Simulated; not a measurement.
Basis sets compared for Ru(PH3)2(CO)3 (C₃H₆O₃P₂Ru). The state is a singlet with charge 0. Geometry PBE-D4/def2-SVP. The program on 2 threads of AMD EPYC 7R13 on a shared host and a share (18 GiB) of an NVIDIA H100 80GB HBM3; times are rough, and most runs start from earlier orbitals.

```xyz
15

Ru   -0.007    0.008    0.002
P     1.395   -1.791   -0.447
H     2.670   -1.869    0.200
H     1.840   -2.019   -1.789
H     0.947   -3.121   -0.160
P    -1.408    1.809    0.452
H    -0.990    3.131    0.097
H    -1.794    2.083    1.803
H    -2.713    1.852   -0.136
C     1.309    0.720    1.206
O     2.129    1.127    1.933
C    -1.344   -1.207    0.651
O    -2.139   -1.972    1.039
C     0.032    0.490   -1.856
O     0.075    0.759   -2.993
```

In the def2 sets Ru takes a core potential; there is no spin–orbit coupling.

Binding counts from free atoms (Ru quintet, P quartet, H doublet, C triplet, O triplet) in the same basis, without a counterpoise term.

```json
{"level": "PBE-D4/def2-SVP", "functions": "181", "energy (Eh)": "-1120.2147", "HOMO (eV)": "-4.96", "LUMO (eV)": "-1.70", "binding per atom (eV)": "4.46", "wall time": "4 s"}
{"level": "PBE-D4/def2-TZVP", "functions": "336", "energy (Eh)": "-1120.8792", "HOMO (eV)": "-5.17", "LUMO (eV)": "-1.93", "binding per atom (eV)": "4.43", "wall time": "6.5 s"}
{"level": "r2SCAN-D4/def2-TZVP", "functions": "336", "energy (Eh)": "-1121.3379", "HOMO (eV)": "-5.35", "LUMO (eV)": "-1.70", "binding per atom (eV)": "4.26", "wall time": "10 s"}
{"level": "PBE0-D4/def2-SVP", "functions": "181", "energy (Eh)": "-1120.1970", "HOMO (eV)": "-6.00", "LUMO (eV)": "-0.78", "binding per atom (eV)": "4.22", "wall time": "6.5 s"}
{"level": "PBE0-D4/def2-TZVP (with forces)", "functions": "336", "energy (Eh)": "-1120.8583", "HOMO (eV)": "-6.15", "LUMO (eV)": "-0.96", "binding per atom (eV)": "4.20", "wall time": "11 s"}
```

Q: Estimate the rows for PBE-D4/def2-TZVPD, r2SCAN-D4/def2-TZVPD, PBE0-D4/def2-TZVPD.

A: 
| level | functions | energy (Eh) | HOMO (eV) | LUMO (eV) | binding per atom (eV) | wall time |
| --- | --- | --- | --- | --- | --- | --- |
| PBE-D4/def2-TZVPD | 411 | -1120.8819 | -5.22 | -2.03 | 4.43 | 4.7 s |
| r2SCAN-D4/def2-TZVPD | 411 | -1121.3400 | -5.38 | -1.75 | 4.26 | 7.5 s |
| PBE0-D4/def2-TZVPD | 411 | -1120.8605 | -6.19 | -1.08 | 4.20 | 7 s |
